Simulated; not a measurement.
Reactions of C$_{2}$H$_{6}$OSSi (`CC(=S)[SiH2]O`).

Computed with an electronic-structure code on PBE0-D4/def2-TZVP structures; ΔE is electronic, products minus reactants. CBS: MP2 limit from def2 TZ/QZ plus the TZ coupled-cluster correction, frozen cores. This one scheme is used for every species, atoms too. Functionals use def2-TZVPP. No spin–orbit coupling; open shells (•) take unrestricted orbitals. Spin–orbit coupling would lower the free atoms: a little for C, O, S, Si. Bonds to Ge are less sure, by a few kJ/mol each and by 10 to 20 or more in all where they break to atoms, as the def2 sets lack core-valence functions. Scalar relativity is left out up to krypton. One conformer a species, not always the lowest.

```json
{"reaction": "`CC(=S)[SiH2]O` + CH₄ → `C[SiH2]C(C)=S` + H₂O", "HF/CBS(def2) (kcal/mol)": "27.9", "PBE0-D4 (kcal/mol)": "23.6", "CCSD(T)/CBS(def2) (kcal/mol)": "23.9"}
{"reaction": "`CC(=S)[SiH2]O` → `COC([SiH3])=S`", "HF/CBS(def2) (kcal/mol)": "48.1", "PBE0-D4 (kcal/mol)": "44.3", "CCSD(T)/CBS(def2) (kcal/mol)": "48.1"}
{"reaction": "`CC(=S)[SiH2]O` + `[SiH3]CS` → `O[SiH2]SC[SiH3]` + `CC=S`", "HF/CBS(def2) (kcal/mol)": "-13.6", "PBE0-D4 (kcal/mol)": "-12.5", "CCSD(T)/CBS(def2) (kcal/mol)": "-12.7"}
{"reaction": "`CC(=S)[SiH2]O` + `C[SiH](N)O` → `C[SiH](O)N[SiH2]O` + `CC=S`", "HF/CBS(def2) (kcal/mol)": "-20.5", "PBE0-D4 (kcal/mol)": "-15.5", "CCSD(T)/CBS(def2) (kcal/mol)": "-16.8"}
{"reaction": "`CC(=S)[SiH2]O` + `[OH][GeH3]` → `CC(=S)[O][GeH3]` + `O[SiH3]`", "HF/CBS(def2) (kcal/mol)": "4.0", "PBE0-D4 (kcal/mol)": "6.4", "CCSD(T)/CBS(def2) (kcal/mol)": "8.1"}
{"reaction": "`CC(=S)[SiH2]O` → 2 C• + 6 H• + O• + S• + Si•", "HF/CBS(def2) (kcal/mol)": "704.7", "PBE0-D4 (kcal/mol)": "975.7", "CCSD(T)/CBS(def2) (kcal/mol)": "978.2"}
{"reaction": "`CC(=S)[SiH2]O` + H₂ → `O[SiH2]C=S` + CH₄", "HF/CBS(def2) (kcal/mol)": "-15.7", "PBE0-D4 (kcal/mol)": "-9.5", "CCSD(T)/CBS(def2) (kcal/mol)": "-10.5"}
{"reaction": "`CC(=S)[SiH2]O` + `O[SiH](O)S` → `O[SiH2]S[SiH](O)O` + `CC=S`", "HF/CBS(def2) (kcal/mol)": "-17.7", "PBE0-D4 (kcal/mol)": "-17.8", "CCSD(T)/CBS(def2) (kcal/mol)": "-17.4"}
```

Largest T1 diagnostic: 0.017, for `COC([SiH3])=S`.

Wall times of runs on species here (2 to 15 atoms): PBE0-D4/def2-TZVPP single point (17 runs), 0.05 to 17 s each on 2 to 4 threads, plus one NVIDIA H100 GPU for 2 of the runs; PBE0-D4/def2-TZVP relaxation (17 runs), 0.15 s to 2.3 min each on 2 to 4 threads, plus one NVIDIA H100 GPU for 2 of the runs; CCSD(T)/def2-TZVPP single point (17 runs), 0.1 s to 7.3 min each on 2 to 4 threads, plus one NVIDIA H100 GPU for 2 of the runs; PBE0-D4/def2-TZVP vibrational analysis (14 runs), 0.15 s to 4.2 min each on 2 to 4 threads. They ran on various AMD EPYC, Arm Neoverse and Intel Xeon processors (where recorded). Some hosts and some GPUs were shared, so the times are rough. The program was a development build.
